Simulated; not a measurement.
A set of 12 reactions (substitution), with CCSD(T)/CBS values in kJ/mol:

| reaction | ΔE |
| --- | --- |
| `[CH3][ZnH]` + `N=CCO` → `COCC=N` + `[ZnH2]` | 92.9 |
| `C=C[SiH](C)O` + `CCCCS` → `CCCCSC` + `C=C[SiH2]O` | 53.2 |
| `CC(=O)C#N` + `[OH][GaH2]` → `N#C[O][GaH2]` + `CC=O` | 37.1 |
| `CCCCC=O` + HBr → `CCCCBr` + `C=O` | 38.9 |
| `C[CH](C)[Al]([OH])[OH]` + `[OH][AlH2]` → `CC(C)[O][AlH2]` + `[OH][AlH][OH]` | 53.0 |
| `CBCCO` + `NC[SeH]` → `CNC[SeH]` + `BCCO` | 77.6 |
| `CC1CCCC1` + `[NH2][SbH][OH]` → `C[O][SbH][NH2]` + `C1CCCC1` | 59.7 |
| `CSCF` + `OC(Cl)I` → `COC(Cl)I` + `FCS` | 47.2 |
| `[CH3][SnH2][SiH2]F` + `C[O][SnH2][NH2]` → `C[NH][SnH2][O]C` + `F[SiH2][SnH3]` | 72.6 |
| `O=[CH][AlH][F]` + `O[SiH2][SiH3]` → `O=CO[SiH2][SiH3]` + `[F][AlH2]` | -54.1 |
| `C[CH](C)[Al]([OH])[OH]` + `OB(S)Cl` → `CC(C)OB(S)Cl` + `[OH][AlH][OH]` | 39.6 |
| `C[C@@H]1B[C@H]1Cl` + `Cl[SiH2][NH][GeH2][Cl]` → `C[N]([SiH2]Cl)[GeH2][Cl]` + `ClC1BC1` | 36.7 |

Calculated with an electronic-structure code (gas phase, PBE0-D4/def2-TZVP geometries, no zero-point term in ΔE). CCSD(T)/CBS is the MP2 limit (def2-TZVPP, def2-QZVPP) plus CCSD(T) − MP2 in def2-TZVPP, frozen cores. This one scheme is used for every species. Functionals use def2-TZVPP. B3LYP here is the variant with VWN-RPA as its local correlation; programs differ in this. Elements past krypton have def2 core potentials. For Br, Ga, Ge, I, Sb, Se, Sn outer-core shells are correlated without core-valence functions, which leaves a few kJ/mol of doubt a bond. Scalar relativity is left out up to krypton. Each species was taken in one conformer, which may not be the lowest.

Q: Give the mean, mean absolute and largest difference (level minus CCSD(T)/CBS, kJ/mol) for: PBE-D4, PBE0-D4, ωB97X-V, ωB97M-V, PBE, PBE0, B3LYP, MP2/def2-TZVPP, CCSD/def2-TZVPP, HF/def2-QZVPP, MP2/def2-QZVPP, HF/CBS(def2), MP2/CBS(def2), CCSD/CBS(def2). (An estimate is asked.)

A: Computed: 
| level | mean | mean absolute | largest |
| --- | --- | --- | --- |
| PBE-D4 | -2.0 | 4.8 | -12.5 |
| PBE0-D4 | -2.1 | 4.8 | -15.8 |
| ωB97X-V | -5.7 | 6.5 | -12.9 |
| ωB97M-V | -2.3 | 3.5 | -9.0 |
| PBE | -1.0 | 4.6 | -13.0 |
| PBE0 | -1.1 | 4.8 | -16.2 |
| B3LYP | -3.9 | 4.7 | -15.7 |
| MP2/def2-TZVPP | 0.7 | 2.2 | -6.1 |
| CCSD/def2-TZVPP | -2.9 | 3.6 | -7.8 |
| HF/def2-QZVPP | -11.2 | 12.6 | -28.2 |
| MP2/def2-QZVPP | 2.3 | 3.3 | 8.8 |
| HF/CBS(def2) | -11.2 | 12.6 | -28.3 |
| MP2/CBS(def2) | 3.4 | 4.3 | 11.2 |
| CCSD/CBS(def2) | -0.3 | 1.2 | -3.1 |

The largest T1 diagnostic in the set is 0.016, for `[ZnH2]` (customary mark 0.02).

CCSD(T)/CBS is a level of theory with its own doubt, and the functionals carry their triple-zeta basis error, so these figures describe this set and don't rank the functionals.

Wall times of runs on species here (2 to 18 atoms): PBE-D4/def2-TZVPP single point (46 runs), 0.4 to 16 s each on 2 to 4 threads, plus one NVIDIA H100 GPU for 9 of the runs; wB97X-V/def2-TZVPP single point (46 runs), 0.85 to 16 s each on 2 to 4 threads, plus one NVIDIA H100 GPU for 9 of the runs; MP2/def2-QZVPP single point (36 runs), 4.8 to 46 s each on 2 to 4 threads, plus one NVIDIA H100 GPU for 9 of the runs; PBE0-D4/def2-TZVP vibrational analysis (33 runs), 3 s to 5.1 min each on 2 to 4 threads, plus one NVIDIA H100 GPU for 2 of the runs. They ran on various AMD EPYC, Arm Neoverse and Intel Xeon processors (where recorded). Some hosts and some GPUs were shared, so the times are rough. The program was a development build.
